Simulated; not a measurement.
Ionisation ladder of chlorine, from Cl I to Cl XVII. Each ion is in the ground configuration listed by NIST, and IE = E(next ion) - E(this ion), with E = 0 for the bare nucleus. Method: scalar-relativistic Kohn-Sham, BLYP, spin-polarised, spherical densities, finite nucleus; open shells are filled with parallel spins first; Fermi nuclear charge, rms radius 3.3654 fm; computed with a radial shooting solver on a logarithmic mesh with Libxc functionals.

species  configuration  E (hartree)  IE, Delta-SCF (eV)  -e(HOMO) (eV)     HOMO  <r> HOMO (bohr)  IE, NIST (eV)       kind  error (eV)
Cl I      [Ne] 3s2 3p5   -461.63667              12.948          8.003  3p down             1.87         12.968       exp.      -0.020
Cl II     [Ne] 3s2 3p4   -461.16085              23.676         18.121  3p down             1.73         23.814       exp.      -0.138
Cl III    [Ne] 3s2 3p3   -460.29077              39.354         32.761    3p up             1.59           39.8  semi-emp.      -0.446
Cl IV     [Ne] 3s2 3p2   -458.84454              53.125         46.108    3p up             1.51           53.2  semi-emp.      -0.115
Cl V      [Ne] 3s2 3p1   -456.89224              67.521         60.258    3p up             1.44           67.7  semi-emp.      -0.159
Cl VI         [Ne] 3s2   -454.41089              96.967         89.437       3s             1.31          96.94  semi-emp.      +0.027
Cl VII        [Ne] 3s1   -450.84743              115.46         107.46    3s up             1.26         114.20       exp.        +1.3
Cl VIII           [Ne]   -446.60420              349.05         323.42       2p            0.400         348.31       exp.        +0.7
Cl IX     [He] 2s2 2p5   -433.77685              401.60         375.08  2p down            0.387         400.85       exp.        +0.7
Cl X      [He] 2s2 2p4   -419.01832              455.46         428.42  2p down            0.376          456.7  semi-emp.        -1.2
Cl XI     [He] 2s2 2p3   -402.28046              532.01         501.71    2p up            0.360          530.0  semi-emp.        +2.0
Cl XII    [He] 2s2 2p2   -382.72944              593.72         562.68    2p up            0.350          591.6  semi-emp.        +2.1
Cl XIII   [He] 2s2 2p1   -360.91054              656.12         624.98    2p up            0.342          656.3  semi-emp.        -0.2
Cl XIV        [He] 2s2   -336.79844              747.35         723.40       2s            0.386          750.2  semi-emp.        -2.9
Cl XV         [He] 2s1   -309.33380              811.30         786.16    2s up            0.379         809.20     theory        +2.1
Cl XVI            [He]   -279.51920              3660.0         3557.1       1s           0.0899         3658.3     theory        +1.7
Cl XVII            1s1   -145.01636              3946.1         3839.4    1s up           0.0879         3946.3     theory        -0.2

Reference values: NIST Atomic Spectra Database (exp. = measured, semi-emp. = semi-empirical, theory = theoretical value adopted there). Errors are taken from the NIST values before rounding. The ionisation energy per charge of the ion left behind rises most, in proportion, at Cl XVI ([He]), from 54.086 to 228.75 eV. Against the entries that are not theoretical the mean signed error is -0.1 % and the largest -1.1 %. Open shells are spherical and high-spin; term and fine-structure splittings are not resolved.

Cost: 17 timed runs behind this needed 0.03 to 0.16 s of wall time each (median 0.08 s), on one thread (processor not recorded).
